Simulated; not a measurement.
Values are calculated unless marked as measured or tabulated.
Dispersion coefficients C6 (hartree bohr^6) between ground-configuration atoms and ions, from the Casimir-Polder integral (3/pi) of alpha_A(iw) alpha_B(iw). Level of theory: scalar-relativistic Kohn-Sham, LDA (Slater exchange, Perdew-Wang correlation), spin-unpolarised, spherical densities, finite nucleus; Fermi nuclear charge, rms radius of each element as measured or else 0.836 A^(1/3) + 0.57 fm (a radial shooting solver on a logarithmic mesh with Libxc functionals). Response by self-consistent Sternheimer equations with the Hartree and adiabatic LDA kernel, the relativistic mass of each level held fixed and spin-orbit coupling left out. For heavy and open-shell atoms this level of theory can miss by tens of per cent.

C6       Pa    Sn+     Fr   Eu3+     Br    Be+    Bk+   Pb3+
Pa     2655
Sn+   675.6  201.2
Fr     3350  774.5   4605
Eu3+  214.4  74.71  231.8  34.68
Br    617.4  189.6  696.0  72.06  180.4
Be+   370.9  94.26  461.2  28.82  86.03  52.21
Bk+    1095  304.1   1315  108.0  282.5  152.4  475.3
Pb3+  265.6  89.76  290.5  40.07  86.11  36.02  130.8  46.62

Static polarisabilities (bohr^3): Pa ([Rn] 5f2 6d1 7s2) 156.9, Sn+ ([Kr] 4d10 5s2 5p1) 26.26, Fr ([Rn] 7s1) 288.6, Eu3+ ([Xe] 4f6) 6.171, Br ([Ar] 3d10 4s2 4p5) 22.28, Be+ ([He] 2s1) 20.06, Bk+ ([Rn] 5f9 7s1) 52.01, Pb3+ ([Xe] 4f14 5d10 6s1) 8.154. The combination rule 2 Ca Cb / ((alpha_b/alpha_a) Ca + (alpha_a/alpha_b) Cb) gives 448.9 for Be+-Fr, against 461.2 from the integral.

Run times: 8 timed runs behind this needed 0.17 to 2.3 s of wall time each (median 1.4 s), on one thread (processor not recorded).
